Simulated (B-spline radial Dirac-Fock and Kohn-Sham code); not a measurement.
## 2p1/2 emission of Th⁺

System: the Th⁺ ion in the configuration [Rn] 6d1 7s2, inside a Watson sphere of charge -1 and radius 2.4 Å (a model of the Madelung potential; inside it an electron's potential energy is raised by 6.0 eV).

Level of theory: a relativistic independent-particle model: LDA orbitals of the hole state, radiative multipoles to third order, Auger rates from the Coulomb interaction with a continuum orbital, Dirac-Fock energies; an atomic code on a B-spline grid.

| line | multipole | energy (eV) | width (meV) | share (%) |
| --- | --- | --- | --- | --- |
| Lη (L2-M1) | E1 | 14501.2 | 79.0 | 2.08 |
| L2-M3 | E2 | 15639.0 | 3.90 | 0.103 |
| Lβ1 (L2-M4) | E1 | 16199.6 | 2910 | 76.7 |
| Lγ5 (L2-N1) | E1 | 18356.4 | 21.4 | 0.564 |
| L2-N3 | E2 | 18719.0 | 1.16 | 0.0305 |
| Lγ1 (L2-N4) | E1 | 18973.8 | 642 | 16.9 |
| L2-N6 | E2 | 19347.9 | 3.79 | 0.0998 |
| L2-O1 | E1 | 19394.4 | 5.43 | 0.143 |
| Lγ6 (L2-O4) | E1 | 19598.4 | 122 | 3.21 |
| L2-P1 | E1 | 19648.0 | 1.17 | 0.0308 |
| L2-P4 | E1 | 19697.3 | 1.46 | 0.0386 |

The listed lines hold 100.0 % of the radiative rate. The radiative width is 3.79 eV in the length form and 3.88 eV in the velocity form; the two differ because the transition energies are not eigenvalue differences of the potential that gave the orbitals.

Values without a named source are computed, but for edge energies of neutral atoms, which are taken from tables.
